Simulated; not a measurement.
Family: Si29H36 with surface Si-H replaced by Si-OH. Isolated molecules, 0 K electronic values unless said otherwise. Each species was relaxed from one start; no search for lower structures was made at this level. All members: neutral, multiplicity 1. Level: PBE0-D3(BJ)/def2-SVP // PBE-D3(BJ)/def2-SVP.  Orbital energies are measured against the vacuum level.

```json
[
 {"species": "Si29H36 nanodot", "k (number of OH groups)": "0", "LUMO (eV)": "-1.82"},
 {"species": "Si29H35(OH)1 nanodot, groups spread as far apart as possible", "k (number of OH groups)": "1", "LUMO (eV)": "-1.86"},
 {"species": "Si29H34(OH)2 nanodot, groups spread as far apart as possible", "k (number of OH groups)": "2", "LUMO (eV)": "-1.90"},
 {"species": "Si29H32(OH)4 nanodot, groups spread as far apart as possible", "k (number of OH groups)": "4", "LUMO (eV)": "-1.90"},
 {"species": "Si29H30(OH)6 nanodot, groups spread as far apart as possible", "k (number of OH groups)": "6", "LUMO (eV)": "-2.07"},
 {"species": "Si29H27(OH)9 nanodot, groups spread as far apart as possible", "k (number of OH groups)": "9", "LUMO (eV)": "-2.28"},
 {"species": "Si29H24(OH)12 nanodot, groups spread as far apart as possible", "k (number of OH groups)": "12", "LUMO (eV)": "withheld"}
]
```

**Question.** Fit LUMO = a + b·x to the 6 complete rows by least squares, with x = k, the number of OH groups. Give a, b and the rms residual, and predict the withheld value.

**Answer.** Means of the 6 rows: x̄ = 3.6667, ȳ = -1.9717 eV. Σ(x − x̄)² = 57.333 and Σ(x − x̄)(y − ȳ) = -2.8233, so b = -0.049 and a = ȳ − b·x̄ = -1.792 eV. The rms residual is 0.044 eV. At x = 12 the line gives -2.38 eV, outside the range of the fitted rows. The run for Si29H24(OH)12 nanodot, groups spread as far apart as possible gave -2.62 eV, so the line is off by 0.24 eV, more than twice the rms residual.

Codes: unnamed code.
